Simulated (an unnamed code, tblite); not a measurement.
Cost and result up the ladder for MnN hexadecafluorophthalocyanine (MnC₃₂N₉F₁₆) (58 atoms). Total charge 0; singlet. Geometry: PBE-D4/def2-SVP.

Cartesian coordinates in Å:
```
F 1.072 7.027 -3.314
C 0.954 6.074 -2.390
C 1.062 6.429 -1.025
F 1.277 7.705 -0.708
C 0.947 5.459 -0.012
F 1.051 5.835 1.259
C 0.730 4.131 -0.399
C 0.623 3.775 -1.766
C 0.729 4.739 -2.776
F 0.632 4.447 -4.070
C 0.399 2.335 -1.799
N 0.242 1.667 -2.929
C -0.002 0.367 -2.952
N -0.106 -0.497 -1.879
C -0.379 -1.759 -2.369
N -0.562 -2.875 -1.683
C -0.527 -2.905 -0.361
N -0.283 -1.858 0.506
C -0.354 -2.344 1.797
N -0.192 -1.676 2.927
C 0.048 -0.375 2.950
N 0.193 0.481 1.876
C 0.423 1.751 2.367
N 0.609 2.867 1.681
C 0.570 2.897 0.359
N 0.370 1.842 -0.509
C 0.420 1.720 3.823
C 0.597 2.716 4.792
F 0.819 3.991 4.488
C 0.539 2.335 6.146
F 0.709 3.244 7.105
C 0.302 0.990 6.515
F 0.256 0.677 7.809
C 0.117 -0.008 5.539
F -0.106 -1.259 5.928
C 0.183 0.373 4.193
C -0.662 -3.767 1.768
C -0.845 -4.718 2.780
F -0.753 -4.425 4.073
C -1.133 -6.040 2.396
F -1.308 -6.983 3.321
C -1.243 -6.396 1.031
F -1.516 -7.661 0.716
C -1.066 -5.437 0.016
F -1.180 -5.812 -1.255
C -0.771 -4.123 0.400
C -0.462 -1.712 -3.822
C -0.717 -2.694 -4.788
F -0.949 -3.967 -4.484
C -0.721 -2.301 -6.140
F -0.950 -3.199 -7.097
C -0.482 -0.956 -6.509
F -0.495 -0.633 -7.801
C -0.234 0.029 -5.536
F -0.017 1.282 -5.924
C -0.223 -0.365 -4.192
Mn 0.448 -0.083 -0.014
N 1.918 -0.355 -0.060
```

The unnamed code on 4 threads of AMD EPYC 7R13 on a shared host and a share (37 GiB) of an NVIDIA H100 80GB HBM3; xTB runs through tblite. Times are rough, summed over both states, and most runs start from the orbitals of an earlier one. PBE0-D4/def2-SVP serves as the yardstick here, not as an exact answer. The other state is a triplet at its own geometry.

The xTB rows come from tblite. B3LYP takes the VWN-RPA correlation. Single mean-field runs in def2-SVP are fitted with def2-universal-jkfit. HOMO above LUMO, or a gap near zero within one spin, warns that the state may not be the lowest or that an electron is smeared out.

Run but left out: HF/STO-3G (triplet: ⟨S²⟩ 8.87, where a pure state has 2.00).

xTB has no spin-polarisation term.

| level | functions | wall time | triplet − singlet (eV) | difference from PBE0-D4/def2-SVP (eV) | remarks |
| --- | --- | --- | --- | --- | --- |
| GFN2-xTB | 237 | – | 0.86 | -0.24 | – |
| GFN1-xTB | 237 | – | 1.15 | 0.06 | – |
| LDA (SPW92)/def2-SVP (with forces) | 829 | 40 s | 1.10 | 0.00 | gap within one spin near zero (triplet) |
| PBE-D4/def2-SVP (with forces) | 829 | 42 s | 1.08 | -0.02 | – |
| r2SCAN-D4/def2-SVP | 829 | 46 s | 1.09 | -0.01 | – |
| B3LYP-D4/def2-SVP | 829 | 49 s | 1.13 | 0.04 | – |
| PBE0-D4/def2-SVP | 829 | 62 s | 1.10 | 0.00 | – |
